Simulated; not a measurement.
Reaction (ligand exchange at a B–N bond): `CNBBr` + CH₃OH → `COBBr` + CH₃NH₂

Isolated molecules relaxed with PBE0-D4/def2-TZVP; ΔE leaves out vibrations. CBS: MP2 limit from def2 TZ/QZ plus the TZ coupled-cluster correction, frozen cores. This one scheme is used for every species. Functionals use def2-TZVPP. For Br outer-core shells are correlated without core-valence functions, which leaves a few kJ/mol of doubt a bond. Scalar relativity is left out up to krypton. One conformer a species, not always the lowest.

```json
{"level": "PBE0-D4", "ΔE (kJ/mol)": "7.8"}
{"level": "r2SCAN0-D4", "ΔE (kJ/mol)": "5.3"}
{"level": "ωB97X-V", "ΔE (kJ/mol)": "3.6"}
{"level": "PBE", "ΔE (kJ/mol)": "6.3"}
{"level": "revPBE", "ΔE (kJ/mol)": "5.1"}
{"level": "r2SCAN0", "ΔE (kJ/mol)": "5.1"}
{"level": "CAM-B3LYP", "ΔE (kJ/mol)": "2.2"}
{"level": "CCSD(T)/def2-TZVPP", "ΔE (kJ/mol)": "4.2"}
```

What does CCSD(T)/CBS give? (Best estimate.)

The calculation gave: +5.3 kJ/mol. The listed levels differ from it by 2.5, 0.0, -1.7, 1.0, -0.2, -0.2, -3.1, -1.1 kJ/mol.

Largest T1 diagnostic among the species: 0.011.

At CCSD(T), def2-SVP lies −3.6 kJ/mol from the extrapolated value and def2-TZVPP −1.1 kJ/mol. In def2-TZVPP, CCSD(T) changes the Hartree–Fock value by +6.6 kJ/mol (the triples alone add +0.5 kJ/mol) and MP2 changes it by +8.2 kJ/mol.

CCSD(T)/CBS has its own doubt, a few kJ/mol and more with outer-core shells, so smaller differences from it don't rank the levels.

Wall times of runs on species here (6 to 9 atoms): PBE0-D4/def2-TZVPP single point (4 runs), 1.1 to 2.2 s each; r2SCAN0-D4/def2-TZVPP single point (4 runs), 1.9 to 3.9 s each; PBE0-D4/def2-TZVP relaxation (4 runs), 4.4 to 21 s each; PBE0-D4/def2-TZVP vibrational analysis (4 runs), 25 to 95 s each. They ran on 2 to 4 threads of Arm Neoverse V2 (where recorded). Some hosts were shared, so the times are rough. The program was a development build.
